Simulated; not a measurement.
Final energies of HO (charge +1) ([OH+]) in kcal/mol relative to the state "triplet", each level at its own relaxed geometry (unnamed code in def2-TZVP; correlated levels with the program's default frozen cores; open shells unrestricted; singlets unrestricted at PBE, unrestricted at r2SCAN, unrestricted at B3LYP (VWN5), unrestricted at PBE0, unrestricted at CCSD(T)). Multiplicity 5 is not shown (unconverged, doubtful, dissociated or too high). An optimiser finds the nearest stationary point, so a lower structure may exist.

A dagger marks a broken-symmetry M_S = 0 solution, which mixes the singlet with higher spin states; where it is the zero, the whole column rests on it.

The multiplicity alone is fixed; the levels may sit in different spatial states of the open shells.

CCSD(T) started from a stationary point reached with PBE0/def2-TZVP, and so inherits that basin.

The structure taken as zero, at frozen-core CCSD(T)/def2-TZVP:

```xyz
2

O      0.5174     0.0098    -0.0151
H     -0.5174    -0.0098     0.0151
```
Charge +1, spin multiplicity 3.

```json
[
 {"state": "singlet", "ends at CCSD(T) as": "bonds of the start (C∞v)", "PBE": "18.0†", "r2SCAN": "16.8†", "B3LYP (VWN5)": "18.2†", "PBE0": "19.1†", "CCSD(T)": "10.7†"},
 {"state": "triplet", "ends at CCSD(T) as": "bonds of the start (C∞v)", "PBE": "0.0", "r2SCAN": "0.0", "B3LYP (VWN5)": "0.0", "PBE0": "0.0", "CCSD(T)": "0.0"}
]
```

singlet at CCSD(T): With <S²> = 1.01 for the reference, this M_S = 0 solution mixes singlet and triplet and is not a pure singlet.
